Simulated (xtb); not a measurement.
F$_{2}$Ga, charge +1, singlet, from a rough starting geometry (GFN-xTB shapes and energies of metal compounds can be far from the true ones).

Input for xtb:
```
$ xtb mol.xyz --gfn 2 --chrg 1 --opt vtight --json

# file mol.xyz
3

Ga     0.04001938     0.02255198     0.00986644
F     -0.19764438     1.27746345    -1.16487575
F      0.16899544    -1.33052521     1.13863197
```

Question: What total energy at the end of the optimisation does xtb 6.7.1 with GFN2-xTB give?

Answer: -10.176492 Ha

Question: What is the computed HOMO-LUMO gap (GFN2-xTB)?

Answer: 2.37 eV
